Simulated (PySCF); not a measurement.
Highest orbital energy against ionisation energy along the halogens

Calculated with PySCF 2.14, no spin-orbit coupling. Each cell gives −ε(HOMO) / ΔSCF in eV; NIST values include spin-orbit coupling, (s) semi-empirical, (t) theoretical.

```
                                                            species              UHF              LDA              PBE             PBE0           r2SCAN  NIST (lowest levels)
                                F²⁺ (def2-QZVPPD, non-relativistic)  63.892 / 62.261  51.613 / 63.188  51.574 / 62.859  54.828 / 62.938  52.814 / 63.170            62.708 (s)
                               Cl²⁺ (def2-QZVPPD, non-relativistic)  39.700 / 38.961  33.041 / 39.666  33.095 / 39.577  34.955 / 39.660  33.776 / 39.832       39.8 ± 0.11 (s)
                               Br²⁺ (def2-QZVPPD, non-relativistic)  35.152 / 34.582  29.444 / 35.253  29.408 / 35.070  31.059 / 35.179  30.006 / 35.386        34.871 ± 0.019
 I²⁺ (def2-QZVPPD with the def2 core potential (28 electrons), ECP)  30.346 / 29.882  25.564 / 30.505  25.498 / 30.306  26.922 / 30.423  26.031 / 30.600         29.57 ± 0.025
At²⁺ (def2-QZVPPD with the def2 core potential (60 electrons), ECP)  28.652 / 28.228  24.170 / 28.840  24.073 / 28.617  25.424 / 28.735  24.578 / 28.875      26.58 ± 0.05 (s)
```

Problem. How far is −ε(HOMO) from ΔSCF on average for each method, and why?

Solution. UHF 0.77 eV; LDA -6.72 eV; PBE -6.56 eV; PBE0 -4.75 eV; r2SCAN -6.13 eV. Hartree-Fock orbital energies lack relaxation and so exceed the ΔSCF value; semilocal functionals have convex E(N) from self-interaction, so their HOMO lies far too high; exact exchange moves hybrids part of the way back.

Time and hardware: 5 of the runs behind this (PySCF) took 0.23 to 0.98 s of wall time each (median 0.43 s), on one thread of Arm Neoverse V1. The hosts were shared with other jobs. Work shared with other runs, such as the integrals, isn't counted.
